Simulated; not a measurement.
Reactions of C2H6N2Si (`N[SiH]1C=CN1`).

Program: an electronic-structure code. Geometries: PBE0-D4/def2-TZVP. ΔE: electronic, gas phase. CCSD(T)/CBS adds triple-zeta CCSD(T) − MP2 to the extrapolated MP2 energy (def2 sets, frozen cores). This one scheme is used for every species, atoms too. Double bonds are as drawn, so ΔE can hold a change between cis and trans. Functionals use def2-TZVPP. Open shells (•) are unrestricted, without spin–orbit coupling. Spin–orbit coupling would lower the free atoms: a little for C, Si. def2 core potentials past Kr. Bonds to I are less sure, by a few kJ/mol each and by 10 to 20 or more in all where they break to atoms, as the def2 sets lack core-valence functions. One conformer a species, not always the lowest.

```json
{"reaction": "`N[SiH]1C=CN1` + HI → `I[SiH]1C=CN1` + NH₃", "PBE0-D4 (kJ/mol)": "-28", "CCSD(T)/CBS(def2) (kJ/mol)": "-27"}
{"reaction": "`N[SiH]1C=CN1` → `NC1N=C1[SiH3]`", "PBE0-D4 (kJ/mol)": "255", "CCSD(T)/CBS(def2) (kJ/mol)": "259"}
{"reaction": "`N[SiH]1C=CN1` + `C1O[SiH2]O1` → `C1=C[SiH2]N1` + `N[SiH]1OCO1`", "PBE0-D4 (kJ/mol)": "-21", "CCSD(T)/CBS(def2) (kJ/mol)": "-21"}
{"reaction": "`N[SiH]1C=CN1` → `NC1=C[SiH]1N`", "PBE0-D4 (kJ/mol)": "93", "CCSD(T)/CBS(def2) (kJ/mol)": "105"}
{"reaction": "`N[SiH]1C=CN1` → `C1=NC[SiH2]N1`", "PBE0-D4 (kJ/mol)": "16", "CCSD(T)/CBS(def2) (kJ/mol)": "27"}
{"reaction": "`N[SiH]1C=CN1` → `C/N=C1\\N[SiH2]1`", "PBE0-D4 (kJ/mol)": "201", "CCSD(T)/CBS(def2) (kJ/mol)": "216"}
{"reaction": "`N[SiH]1C=CN1` → `C[SiH]1N=C1N`", "PBE0-D4 (kJ/mol)": "93", "CCSD(T)/CBS(def2) (kJ/mol)": "107"}
{"reaction": "`N[SiH]1C=CN1` → `C=N/C=N/[SiH3]`", "PBE0-D4 (kJ/mol)": "153", "CCSD(T)/CBS(def2) (kJ/mol)": "148"}
{"reaction": "`N[SiH]1C=CN1` → 2 C• + 6 H• + 2 N• + Si•", "PBE0-D4 (kJ/mol)": "4275", "CCSD(T)/CBS(def2) (kJ/mol)": "4250"}
{"reaction": "`N[SiH]1C=CN1` + H₂ → `C1=C[SiH2]N1` + NH₃", "PBE0-D4 (kJ/mol)": "52", "CCSD(T)/CBS(def2) (kJ/mol)": "54"}
```

Largest T1 diagnostic: 0.015, for `C=N/C=N/[SiH3]`.

Wall times of runs on species here (2 to 11 atoms): PBE0-D4/def2-TZVPP single point (14 runs), 0.05 to 5.5 s each; PBE0-D4/def2-TZVP relaxation (14 runs), 0.15 to 60 s each; PBE0-D4/def2-TZVP vibrational analysis (7 runs), 0.15 s to 3.4 min each; CCSD(T)/def2-TZVPP single point (14 runs), 0.1 s to 4 min each. They ran on 2 to 4 threads of various AMD EPYC and Arm Neoverse processors (where recorded). Some hosts were shared, so the times are rough. The program was a development build.
